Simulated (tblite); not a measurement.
C8H15P.
SMILES: `CC(C)(C)P1C=CCC1`

All values are computed: GFN2-xTB (tblite) harmonic vibrations without scaling, gas phase. Against measured fundamentals such values can be off by several per cent, at times by over 20.

Harmonic wavenumbers (cm⁻¹): 55.0, 101.7, 157.3, 185.3, 201.9, 228.5, 236.4, 266.9, 277.1, 331.1, 371.5, 391.4, 414.8, 514.6, 590.0, 637.3, 707.6, 733.4, 764.6, 791.7, 852.4, 883.9, 940.5, 958.3, 960.4, 963.1, 964.2, 1023.1, 1024.7, 1051.5, 1108.7, 1118.6, 1170.3, 1193.6, 1222.2, 1233.3, 1239.1, 1268.2, 1299.9, 1402.1, 1403.6, 1423.1, 1450.5, 1473.0, 1487.6, 1490.0, 1493.2, 1502.3, 1505.7, 1509.3, 1650.5, 2929.8, 2951.0, 2964.3, 2982.5, 2996.8, 3001.1, 3006.5, 3009.1, 3014.6, 3022.6, 3024.2, 3028.9, 3035.6, 3055.4, 3082.2.

A = 2268, B = 1087, C = 1025 MHz; mass 142.091 u (most abundant isotopes); point group C1, symmetry number 1.

Problem. Zero-point energy?

Solution. ½Σν̃ = 45665 cm⁻¹ = 546.28 kJ/mol.

Problem. Give the ideal-gas entropy at 273.15 K and 1 bar in the rigid-rotor, harmonic-oscillator model (classical rotation).

Solution. Translation 168.85, rotation 121.22, vibration 114.20: S = 404.3 J/(mol K).

Problem. And Cp and H(273.15 K) − H(0)?

Solution. Cp = 169.95 J/(mol K), of which vibrations give 136.70 (their classical limit is 66 R = 548.8); H(273.15 K) − H(0) = 26.90 kJ/mol without the zero-point energy, 17.82 from vibrations.

Problem. Which modes carry the vibrational entropy at 273.15 K?

Solution. 55.0 cm⁻¹: 18.64; 101.7 cm⁻¹: 13.60; 157.3 cm⁻¹: 10.11; 185.3 cm⁻¹: 8.84; 201.9 cm⁻¹: 8.18; 228.5 cm⁻¹: 7.26 J/(mol K); the other 60 give 47.56 together.

Problem. How do the functions run with temperature in this model?

Solution. 
| T (K) | S (J/(mol K)) | Cp (J/(mol K)) | H − H(0) (kJ/mol) | G − H(0) (kJ/mol) | ln q(vib) |
| --- | --- | --- | --- | --- | --- |
| 50 | 241.9 | 49.6 | 1.95 | -10.14 | 0.31 |
| 100 | 285.6 | 80.1 | 5.19 | -23.37 | 1.24 |
| 298.15 | 419.7 | 183.3 | 31.32 | -93.82 | 6.61 |
| 373.15 | 465.2 | 222.9 | 46.56 | -127.02 | 8.80 |
| 500 | 539.0 | 282.4 | 78.73 | -190.75 | 12.58 |
| 750 | 670.8 | 367.4 | 160.72 | -342.35 | 19.97 |
| 1000 | 784.8 | 424.2 | 260.13 | -524.64 | 27.02 |

q(vib) and H(0) count from the zero-point level.

Problem. Blend soft modes into free rotors: weight 1/[1 + (100 cm⁻¹/ν̃)⁴] for the oscillator and the rest for a rotor with moment μB/(μ + B), μ = h/(8π²ν), B = 10⁻⁴⁴ kg m². What vibrational entropy results?

Solution. 109.14 J/(mol K) in place of 114.20, which changes −T·S at 273.15 K by +1.38 kJ/mol.

Problem. What must be added to the electronic energy to get the Gibbs energy at 273.15 K and 1 bar?

Solution. ZPE + [H(273.15 K) − H(0)] − T·S = 546.28 + 26.90 − 110.42 = 462.76 kJ/mol.

Hindered rotation and anharmonicity are outside this model. The structure is chiral; the term R ln 2 for an equal mix with its mirror image is left out.
